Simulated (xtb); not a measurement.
F4Ti, triplet, geometry from GFN2-xTB (such geometries of metal compounds can be far from the true shape) (the multiplicity is a formal guess). Base run: GFN1-xTB (xtb).

The xtb input:
```
$ xtb mol.xyz --gfn 1 --chrg 0 --uhf 2 --json

# file mol.xyz
5

Ti    -0.00000000    -0.00000000    -0.00000000
F      1.25633748     0.24806843    -1.23212847
F      1.13924286    -0.58019840     1.23432488
F     -1.27182203    -0.37572621    -1.18294586
F     -1.12375831     0.70785618     1.18074945
```

Each row names what was changed in the base input (with any setting that the change needs).

| change | ΔE vs base (eV) | SCF cycles |
|---|---|---|
| base | 0.00 | 62 |
| charge = 0; multiplicity = 5 | 6.17 | 36 |
| charge = -1; multiplicity = 2 | -12.01 | 21 |
| charge = 0; multiplicity = 1 | -3.67 | 25 |
| charge = 1; multiplicity = 2 | 15.47 | 32 |
| charge = 0; multiplicity = 7 | 14.17 | 21 |
| charge = 2; multiplicity = 3 | 42.71 | 33 |
| charge = 1; multiplicity = 4 | 19.90 | 29 |

All states are at the same geometry, so the differences are vertical. In GFN-xTB differences between charges lack an empirical shift and aren't ionisation energies, and spin states lack spin polarisation.
